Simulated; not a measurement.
Energy profile

The step: CH₅BO₂ ([CH3][O][BH][OH]) → CH₃BO ([BH]1[CH2][O]1) + H₂O (still joined by a long B–O bond); bonds formed: B1–C4, O2–H5; bonds broken: C4–H5; bonds weakened to dative contacts: B1–O2 (atoms numbered as in the saddle structure below).

```xyz
9
angstrom
B -0.6850 -0.0552 0.2682
O -0.2930 1.4717 0.0435
O 0.0158 -0.6985 1.2628
C 0.7534 -0.7771 0.0135
H 0.3702 0.6472 -0.4905
H -1.7598 -0.3317 -0.1745
H -0.9037 1.8663 -0.5879
H 0.7430 -1.7561 -0.4607
H 1.7591 -0.3668 0.1254
```

Electronic energies by CCSD(T) at an estimated basis limit (MP2 extrapolated from triple and quadruple zeta, plus CCSD(T) − MP2 in triple zeta), on PBE0-D4/def2-TZVP structures; CH₅BO₂, closed shell; no counterpoise correction. Computed with an electronic-structure code (basis: def2-TZVPP and def2-QZVPP); correlated methods freeze the cores. Extrapolation: Hartree–Fock as exp(−7.88 √X), correlation as X^−2.97.

Task: Give the profile in kJ/mol, counted from the start structure. (An estimate is asked for; the value comes from the calculation.)

Result: Computed:
| point | kJ/mol |
| --- | --- |
| start structure | 0.0 |
| saddle | 361.9 |
| end structure | 275.8 |
| separated: CH₃BO (linked as [BH]1[CH2][O]1; B1, O3, C4, H6, H8, H9; singlet) + H₂O (O2, H5, H7; singlet) | 292.5 |

The T1 diagnostic stays at or below 0.017.

For scale, one of the runs: CCSD(T)/def2-TZVPP, 194 basis functions, launched by `dft run in.yaml --threads 2 --pin off --events-out ev --progress --plain --max-ram 4352MiB`. Hardware: 2 CPU threads of an Intel Xeon Platinum 8259CL, shared host. Wall time 45 s; peak host memory 2.4 GiB.
